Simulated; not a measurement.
(1) Predict a relaxed structure of `Cc1csc(-c2sc(-c3sc(-c4sccc4C)cc3C)cc2C)c1`, charge 0, singlet, at r2SCAN-D4/def2-SVP.

## Answers

(1) 
Cartesian coordinates in Å:
```
C -6.833 0.530 2.791
C -5.768 -0.446 2.390
C -5.890 -1.818 2.481
S -4.480 -2.642 1.931
C -3.668 -1.137 1.555
C -2.331 -1.086 1.015
S -1.588 0.480 0.793
C -0.118 -0.215 0.154
C 0.996 0.584 -0.284
S 2.328 -0.218 -1.082
C 3.213 1.273 -1.286
C 4.505 1.334 -1.923
S 5.303 2.886 -2.054
C 6.658 2.198 -2.858
C 6.510 0.842 -3.021
C 5.289 0.328 -2.495
C 4.919 -1.123 -2.564
C 2.477 2.325 -0.753
C 1.233 1.960 -0.188
C 0.299 2.952 0.436
C -0.233 -1.601 0.132
C -1.464 -2.107 0.612
C -1.772 -3.572 0.671
C -4.501 -0.069 1.863
H -6.475 1.206 3.584
H -7.730 0.016 3.164
H -7.134 1.162 1.939
H -6.746 -2.391 2.841
H 7.489 2.832 -3.167
H 7.258 0.213 -3.509
H 4.779 -1.561 -1.561
H 5.707 -1.696 -3.074
H 3.977 -1.281 -3.117
H 2.837 3.357 -0.769
H -0.650 3.029 -0.122
H 0.040 2.675 1.471
H 0.758 3.951 0.457
H 0.572 -2.248 -0.224
H -2.682 -3.823 0.102
H -0.939 -4.156 0.255
H -1.939 -3.913 1.707
H -4.203 0.971 1.706
```
 This is one stationary point.

Single mean-field runs in def2-SVP are fitted with def2-universal-jkfit.

Timing: the r2SCAN-D4/def2-SVP relaxation behind this (42 atoms in its input) took 30 s (wall time) on one NVIDIA H100 GPU, with 2 threads of AMD EPYC 7R13. Command: `dft run in.yaml --threads 2 --pin off --events-out ev --progress --plain --max-ram 20480MiB --backend cuda --devices 0, --max-vram 18GiB`. The host and GPU were shared, and the program was a development build.
